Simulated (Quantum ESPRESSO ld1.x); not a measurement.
All-electron atom: Np+ in [Rn] 5f5 6d1 (not the ground configuration). Calculated with ld1.x of Quantum ESPRESSO 7.5: Dirac Kohn-Sham, relativistic LDA (MacDonald-Vosko exchange, VWN5 correlation), spin-unpolarised, spherical densities, point nucleus; open shells are shared between the two j in proportion to 2j + 1.

X-ray form factor f0, the Fourier transform of the density (f0(0) = 92):

sin(theta)/lambda (1/angstrom),f0 (electrons)
0.05,90.726
0.1,87.410
0.15,83.013
0.2,78.289
0.25,73.682
0.3,69.407
0.4,62.031
0.5,55.946
0.6,50.760
0.8,42.336
1,35.914
1.25,29.713
1.5,24.776
2,17.994

The run behind this took 2.2 s of wall time on one thread (processor not recorded).
